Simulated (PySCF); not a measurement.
Polarisability and C₆ of Po⁻ (polonium, charge -1)

[Xe] 4f14 5d10 6s2 6p5, 2P determinant. All numbers are calculated (PySCF 2.14, the spin-free X2C one-electron Hamiltonian (Gaussian nucleus), in aug-cc-pwCVTZ-DK3 (11s10p8d5f1g, 125 functions)). Coupled (time-dependent) response in atomic units; α is the mean over directions.

```csv
method,mean α (bohr³),"α xx, yy, zz",C₆ (like pair),S(−4)
PBE0,101.3,"81.80, 111.1, 111.1",1736,2980
```

S(−4) is the Cauchy moment in α(ω) = α(0) + S(−4) ω² + …

Spin-orbit coupling is absent.

α(iu) at PBE0:

| u (hartree) | α(iu) (bohr³) |
| --- | --- |
| 0 | 101.3 |
| 0.0500 | 94.63 |
| 0.100 | 80.56 |
| 0.200 | 54.44 |
| 0.300 | 37.53 |
| 0.500 | 20.58 |
| 0.750 | 11.99 |
| 1.00 | 8.082 |
| 1.50 | 4.638 |
| 2.00 | 3.125 |
| 3.00 | 1.756 |
| 5.00 | 0.7947 |

A single London oscillator, α(iu) = α/(1 + u²/ω²), gives C₆ = (3/4) ω α². Matching the computed C₆ needs ω = 4 × 1736 / (3 × 101.3²) = 0.226 hartree.

For an ion, C₆ is the dispersion term alone; charge-induced terms of lower order in 1/R come first.

The components differ because the open shell of this determinant is not spherical; for a pure term their mean is the scalar polarisability.

Spin-orbit coupling, absent here, splits the open shell strongly. The outer electron is barely bound at this level, so radii and moments hang on the diffuse functions.
